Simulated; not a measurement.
Results of a calculation; reference values are marked as such.
All-electron atom: Fm LXXV in [Ar] 3d8. Code: a radial shooting solver on a logarithmic mesh with Libxc functionals. Model: scalar-relativistic Kohn-Sham, PBEsol, spin-polarised, spherical densities, finite nucleus; open shells are filled with parallel spins first (spin-orbit coupling, left out, can overturn this in heavy ions); Fermi nuclear charge, rms radius 5.89 fm (estimated from 0.836 A^(1/3) + 0.57 fm).

Unscreened Slater integrals over Kohn-Sham orbitals (eV). They are taken over the spin-up orbitals. Empty in this configuration: 4s.

\begin{tabular}{lr}
integral & value \\ \hline
F0(3d,3d) & 206.73 \\
F2(3d,3d) & 106.53 \\
F4(3d,3d) & 68.838 \\
F0(3d,3p) & 193.53 \\
F2(3d,3p) & 92.938 \\
G1(3d,3p) & 100.29 \\
G3(3d,3p) & 66.860 \\
F0(3d,3s) & 197.59 \\
G2(3d,3s) & 84.163 \\
F0(3d,4s) & 122.66 \\
G2(3d,4s) & 12.645 \\
F0(3p,3p) & 186.20 \\
F2(3p,3p) & 92.484 \\
F0(3p,3s) & 189.17 \\
G1(3p,3s) & 123.25 \\
F0(3p,4s) & 120.46 \\
G1(3p,4s) & 13.024 \\
F0(3s,3s) & 192.74 \\
F0(3s,4s) & 121.33 \\
G0(3s,4s) & 9.9472 \\
F0(4s,4s) & 98.846 \\
\end{tabular}

Derived for the open shells (J is the average intra-shell exchange parameter used in DFT+U). 3d: Racah B = F2/49 - 5 F4/441 = 1.394 eV, C = 35 F4/441 = 5.463 eV, C/B = 3.92, F4/F2 = 0.646, J = (F2 + F4)/14 = 12.53 eV.

The calculation behind this needed 0.16 s of wall time on one thread (processor not recorded).
